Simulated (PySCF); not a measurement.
# Distorted geometries of [Ce(amd)]2+

[Ce(amd)]2+ (singlet in the valence; each metal's 4f electrons, 1 of them, lie in its core potential, out of spins and levels). PySCF 2.14.0, RKS r2SCAN, Ce lcecp-1-SVP with ECP47, N def2-SVP, C def2-SVP, H def2-SVP; non-relativistic Hamiltonian with scalar-relativistic core potentials where named; density fitting; no spin-orbit coupling. Relaxed geometry:

```xyz
7

Ce    0.0000    0.0000   -0.3106
N     1.1300    0.0000    1.6678
N    -1.1300    0.0000    1.6678
C     0.0000    0.0000    2.3875
H     0.0000    0.0000    3.4922
H     2.0181    0.0000    2.1778
H    -2.0181    0.0000    2.1778
```

Problem. Order these distorted geometries by energy above the relaxed one, lowest first.
A.
```xyz
7

Ce   -0.0162    0.0657   -0.3447
N     1.1293    0.0236    1.5586
N    -1.1393   -0.0151    1.6874
C     0.0773   -0.0705    2.4810
H    -0.0301   -0.0051    3.5085
H     1.9956   -0.0062    2.2317
H    -2.0167    0.0076    2.1380
```
B.
```xyz
7

Ce    0.0154   -0.0051   -0.3337
N     1.0795   -0.0030    1.6249
N    -1.0967   -0.0183    1.6333
C     0.0802   -0.0169    2.3906
H    -0.0510   -0.0065    3.5298
H     2.0084    0.0114    2.2185
H    -2.0358    0.0383    2.1970
```
C.
```xyz
7

Ce    0.3105   -0.0921   -0.2613
N     1.0292    0.1241    1.7210
N    -1.1736    0.0775    1.3832
C     0.0727   -0.0586    2.3355
H     0.0592   -0.0830    3.4608
H     1.9737   -0.0254    2.3462
H    -2.2717    0.0576    2.2748
```

Solution. B (0.66 eV), A (1.04 eV), C (4.26 eV).

Problem. Which forces (eV/Å) act in the one that lies 0.66 eV up?

Solution. 
```
Ce  -0.80  0.00 -0.69
N    7.48  0.02  1.54
N   -1.43  0.17  2.19
C   -6.57  0.13  1.44
H    0.88 -0.04 -1.19
H   -1.63 -0.06 -1.90
H    2.08 -0.22 -1.38
```
Forces carry noise of the integration grid, about 0.01 to 0.03 eV/Å.

No frequency check is given that shows the relaxed geometry to be a minimum. An lcecp potential fixes the number of 4f electrons, so in runs with it no electron can move into or out of that shell.

Run times: 4 timed runs behind this (inputs of 7 atoms) took 3.5 to 23 s of wall time each, on 2 threads of AMD EPYC 9B45 (Zen 5). The hosts were shared with other jobs.
